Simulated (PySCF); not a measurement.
NICS in isomers of C4H6N2S.

Definitions: NICS(0) = −σiso at the ring centroid; NICS(1) = −σiso and NICS(1)zz = −σzz at ±1 Å along the ring normal z. Level: GIAO PBE0/pcSseg-1 (PySCF, non-relativistic, gas phase) on the GFN2-xTB geometries, one conformer each. Atom numbers follow the mapped SMILES.

Question: Order these rings by mean NICS(1)zz, lowest (most negative) first (ppm).
A. ring C2–N3–N4–C5–S7 in `[CH3:1][c:2]1[n:3][n:4][c:5]([CH3:6])[s:7]1`
B. ring C3–C4–N5–S6–N7 in `[CH3:1][CH2:2][c:3]1[cH:4][n:5][s:6][n:7]1`
C. ring C3–C4–N5–S6–C7 in `[NH2:1][CH2:2][c:3]1[cH:4][n:5][s:6][cH:7]1`
D. ring C3–C4–N5–N6–S7 in `[CH3:1][CH2:2][c:3]1[cH:4][n:5][n:6][s:7]1`

Answer: B (-33.3), D (-31.0), C (-29.3), A (-24.1).

```json
{"SMILES": "CCc1cnsn1", "ring": "5-membered ring with 2 N and S; formal bonds all aromatic", "NICS(0)": "-13.9", "NICS(1)": "-13.1", "NICS(1)zz": "-33.3", "HOMA": "–", "rms pucker (Å)": "0.00", "ring atoms with four or more neighbours": "0"}
{"SMILES": "CCc1cnns1", "ring": "5-membered ring with 2 N and S; formal bonds all aromatic", "NICS(0)": "-11.9", "NICS(1)": "-13.0", "NICS(1)zz": "-31.0", "HOMA": "–", "rms pucker (Å)": "0.00", "ring atoms with four or more neighbours": "0"}
{"SMILES": "NCc1cnsc1", "ring": "5-membered ring with N and S; formal bonds all aromatic", "NICS(0)": "-12.3", "NICS(1)": "-11.9", "NICS(1)zz": "-29.3", "HOMA": "–", "rms pucker (Å)": "0.00", "ring atoms with four or more neighbours": "0"}
{"SMILES": "Cc1nnc(C)s1", "ring": "5-membered ring with 2 N and S; formal bonds all aromatic", "NICS(0)": "-10.9", "NICS(1)": "-11.2", "NICS(1)zz": "-24.1", "HOMA": "0.61", "rms pucker (Å)": "0.00", "ring atoms with four or more neighbours": "0"}
```

NICS(0) gives another order. The isotropic NICS(1) gives the same order. HOMA uses Krygowski's 1993 parameters; it is left out where a ring has a four-coordinate atom, a triple bond, no multiple bond or a kind of bond without parameters. NICS(1) and NICS(1)zz are means over the two faces.

Cost: 4 timed runs behind this (PBE0/pcSseg-1 NMR shielding; inputs of 13 atoms) took 15 to 50 s of wall time each, on one thread of Arm Neoverse V2 (where recorded). Some hosts were shared with other jobs, which can slow a run.
